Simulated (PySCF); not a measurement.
# TDDFT excited states: C4H9N2PSi

C4H9N2PSi.
Geometry (GFN2-xTB, Å), atoms numbered from 1 in this order:
```xyz
17
C4H9N2PSi angstrom
C     -1.7945   -0.1499    1.4562
Si    -0.8942   -0.3441   -0.1998
C     -1.1039    1.1718   -1.3172
N      0.8388   -0.4727    0.1703
C      1.7172   -1.4626   -0.0774
P      3.3034   -1.1151    0.4821
C      2.6209    0.4153    1.0329
N      1.3519    0.5813    0.7948
H     -2.8685   -0.0855    1.3133
H     -1.4701    0.7547    1.9633
H     -1.5976   -0.9865    2.1207
H     -1.2012   -1.6102   -0.8781
H     -0.5179    1.0831   -2.2277
H     -0.7779    2.0721   -0.8032
H     -2.1422    1.3075   -1.6028
H      1.3687   -2.3461   -0.5807
H      3.1601    1.1988    1.5365
```

Method: TDDFT wB97X-D/def2-SVPD, vertical, gas phase, core orbitals frozen in the response in PySCF.

Question: List the vertical singlet excitations with oscillator strengths and describe the spectrum.

Answer: 

| state | E (eV) | λ (nm) | ν̃ (cm⁻¹) | f | main configurations (H = HOMO, L = LUMO) |
| --- | --- | --- | --- | --- | --- |
| S1 | 5.69 | 218.0 | 45860 | 0.166 | H→L (86%) |
| S2 | 5.77 | 214.8 | 46560 | 0.0071 | H-1→L (93%) |
| S3 | 6.09 | 203.7 | 49100 | 0.017 | H→L+1 (64%), H-2→L (24%) |
| S4 | 6.31 | 196.4 | 50900 | 0.0006 | H-1→L+1 (82%) |
| S5 | 6.54 | 189.5 | 52770 | 0.0022 | H→L+5 (55%), H→L+6 (16%), H→L+3 (14%) |
| S6 | 6.81 | 182.0 | 54940 | 0.129 | H-2→L (65%), H→L+1 (18%) |
| S7 | 7.00 | 177.1 | 56460 | 0.012 | H-3→L (59%), H→L+3 (15%), H→L+2 (9%) |
| S8 | 7.14 | 173.6 | 57620 | 0.042 | H-3→L (33%), H→L+3 (27%), H→L+5 (18%) |

Triplets, Tamm–Dancoff:

| state | E (eV) | λ (nm) | main configurations (H = HOMO, L = LUMO) |
| --- | --- | --- | --- |
| T1 | 3.91 | 317.2 | H→L (91%) |
| T2 | 5.10 | 243.1 | H-2→L (46%), H-2→L+1 (20%), H→L+1 (18%) |
| T3 | 5.17 | 239.9 | H→L+1 (72%), H-2→L (16%) |

The lowest singlet comes at 218 nm (549 kJ/mol) in the ultraviolet; it is strong; its leading configuration is HOMO→LUMO (86%). The lowest level is also the most intense of those listed (f = 0.166). Löwdin shares by element: HOMO phosphorus 39%, carbon 33% or more, nitrogen 12% or more (atoms not listed hold the other 15%); LUMO carbon 36% or more, phosphorus 32%, nitrogen 18% or more. The oscillator strengths of these states sum to 0.376; summed over the whole spectrum of an exact calculation they would give the number of electrons, 76 (Thomas–Reiche–Kuhn). Orbital energies (eV): HOMO-3 -10.77, HOMO-2 -9.73, HOMO-1 -9.48, HOMO -8.63, LUMO 1.21, LUMO+1 2.00, LUMO+2 2.13. Of the 8 states listed, 5 reach f = 0.01 and none stays under 0.0005. No computed singlet lies in the visible range (380 to 750 nm); the lowest, at 218 nm, stands 2.42 eV above its violet end (3.26 eV). Only the lowest 8 singlets were computed, as vertical energies without vibronic structure.

One conformer stands for the species.

Cost: the TDDFT wB97X-D/def2-SVPD run behind this (17 atoms in its input) took 76 s on one thread of Arm Neoverse V1, with a peak memory of 1.1 GiB. The host was shared with other jobs.
